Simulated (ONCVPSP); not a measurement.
**thorium: one change to an ONCV potential, before and after**

Th, optimised norm-conserving Vanderbilt (ONCV), made with ONCVPSP 4.0.1 (PBE, scalar-relativistic). Core [Xe] 4f14 5d10, reference 6s2 6p6 6d2 7s1 (charge +1). Waves: 6s+7s: rc 2.70 bohr, ncon 5, nbas 9, qcut 5 1/bohr, 2 projectors; 6p: rc 3.10 bohr, ncon 4, nbas 7, qcut 3.7 1/bohr, 2 projectors, debl 0.3 Ha; 6d: rc 3.65 bohr, ncon 4, nbas 9, qcut 4.3 1/bohr, 2 projectors, debl 2.7 Ha; f scattering state at 0.21 Ha: rc 4.00 bohr, ncon 3, nbas 8, qcut 2.8 1/bohr, 2 projectors, debl 2.5 Ha. Local part: polynomial inside 2.70 bohr (lpopt 5, dvloc0 3 Ha). Core correction: Teter function, fcfact 5, rcfact 1.25.

In the p channel the program set the typed energies aside and used -1.078, 0.050 Ha. In the f channel the program set the typed energies aside and used -0.360, 2.140 Ha.

Change: p: qcut 2.6.

Cutoffs: the cutoffs (Ha) at which the residual kinetic energy of the hardest occupied pseudo-wave falls to 1 and 0.1 mHa per electron; they do not see the model core or the augmentation charge, which bear on the density cutoff. Errors are all-electron minus pseudo energies relative to the spin-unpolarised reference configuration.

Q: What does the change do?

A: The potential gets harder (8.9 Ha and 11 Ha → 8.9 Ha and 14 Ha); of the 4 tests that both files solve, the error grows in 3 and shrinks in 1 by more than 15 % and 0.3 meV (median size 2.9 → 5.8 meV); neither file shows a bound ghost.

```csv
quantity,base,changed
"cutoff, loose",8.9 Ha,8.9 Ha
"cutoff, tight",11 Ha,14 Ha
loose cutoff by channel,"s 8.9 Ha, p 4.5 Ha, d 4.7 Ha","s 8.9 Ha, p 7.0 Ha, d 4.7 Ha"
bound ghosts,none,none
GHOST(+) flags under 300 eV,none,none
"error for 6s2 6p6 6d2 7s2, meV [ΔE -6.89 eV]",+1.4,+1.0
"error for 6s2 6p6 6d2 7s0, meV [ΔE 12.18 eV]",-4.5,-5.6
"error for 6s2 6p6 6d1 7s0, meV [ΔE 31.00 eV]",+1.1,-6.0
"error for 6s2 6p6 6d1 7s2, meV [ΔE -0.69 eV]",-6.9,-8.6
s: phases at 2.73 bohr within 0.05 rad from the reference energy up to (Ha; the scan ends near 5),2.3,2.3
p: phases at 3.14 bohr within 0.05 rad from the reference energy up to (Ha; the scan ends near 5),2.7,2.7
d: phases at 3.71 bohr within 0.05 rad from the reference energy up to (Ha; the scan ends near 5),0.5,0.5
f: phases at 4.06 bohr within 0.05 rad from the reference energy up to (Ha; the scan ends near 5),-0.4,-0.4
"rms error of d²Exc/dni dnj with the model core, mHa",0.52,0.43
```

Base: The cutoffs count occupied waves only; projector 2 of the f channel, the hardest unoccupied one, needs 23 Ha at the loose tolerance. Changed file: The cutoffs count occupied waves only; projector 2 of the f channel, the hardest unoccupied one, needs 23 Ha at the loose tolerance.

Run times: of two timed runs behind this, the shorter took 6.3 s of wall time and the longer 6.4 s, on one thread (processor not recorded).
